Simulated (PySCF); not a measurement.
Computed vibrations of [Yb(OCH3)2]+

[Yb(OCH3)2]+ (singlet in the valence; each metal's 4f electrons, 13 of them, lie in its core potential, out of spins and levels). PySCF 2.14.0, RKS PBE0, Yb lcecp-1-SVP with ECP59, O def2-SVP, C def2-SVP, H def2-SVP; non-relativistic Hamiltonian with scalar-relativistic core potentials where named; density fitting; no spin-orbit coupling. Central differences of gradients.

```xyz
11

Yb    0.0000    0.0000   -0.4047
O     1.6098    0.0000    0.6345
C     2.6166    0.0000    1.6138
H     3.6076    0.0000    1.1343
H     2.5327    0.8940    2.2507
H     2.5327   -0.8940    2.2507
O    -1.6098    0.0000    0.6345
C    -2.6166    0.0000    1.6138
H    -3.6076    0.0000    1.1343
H    -2.5327   -0.8940    2.2507
H    -2.5327    0.8940    2.2507
```

Run from Python with OMP_NUM_THREADS=2. Where DIIS fails, smearing, a level shift and second-order steps follow.
It took 120 s on 2 threads of Arm Neoverse V1, on a shared host.

(1) What are the harmonic wavenumbers and infrared intensities?

(2) Is this a minimum?

An lcecp potential fixes the number of 4f electrons, so in runs with it no electron can move into or out of that shell.

## Answers

(1) Modes are labelled in C2v; negative numbers are unstable modes, those under 60 cm⁻¹ near the noise; a finer grid moves soft modes by up to 10 cm⁻¹.
| cm⁻¹ | km/mol | symmetry |
| --- | --- | --- |
| -44 | – | a2 |
| -43 | – | b2 |
| 58 | 0.0 | a1 |
| 172 | 22.9 | b1 |
| 190 | 0.0 | a2 |
| 228 | 75.0 | b2 |
| 258 | 34.0 | a1 |
| 506 | 89.3 | b1 |
| 507 | 4.3 | a1 |
| 1170 | 7.9 | b1 |
| 1171 | 2.5 | b2 |
| 1171 | 9.7 | a1 |
| 1172 | 0.0 | a2 |
| 1190 | 546.3 | b1 |
| 1226 | 198.5 | a1 |
| 1465 | 13.9 | b1 |
| 1466 | 0.7 | a1 |
| 1467 | 2.2 | b1 |
| 1469 | 11.2 | a1 |
| 1469 | 0.0 | a2 |
| 1470 | 22.9 | b2 |
| 3051 | 46.4 | b1 |
| 3052 | 23.0 | a1 |
| 3157 | 17.2 | b2 |
| 3157 | 0.0 | a2 |
| 3158 | 6.7 | b1 |
| 3158 | 9.3 | a1 |

(2) Probably not: 2 unstable, though so soft as to be near the noise; the lowest moves the atoms so:
```
Yb   0.00  0.00  0.00
O    0.00  0.01  0.00
C    0.00  0.01  0.00
H    0.00 -0.39  0.00
H    0.24  0.22 -0.26
H   -0.24  0.22  0.26
O    0.00 -0.01  0.00
C    0.00 -0.01  0.00
H    0.00  0.39  0.00
H   -0.24 -0.22 -0.26
H    0.24 -0.22  0.26
```
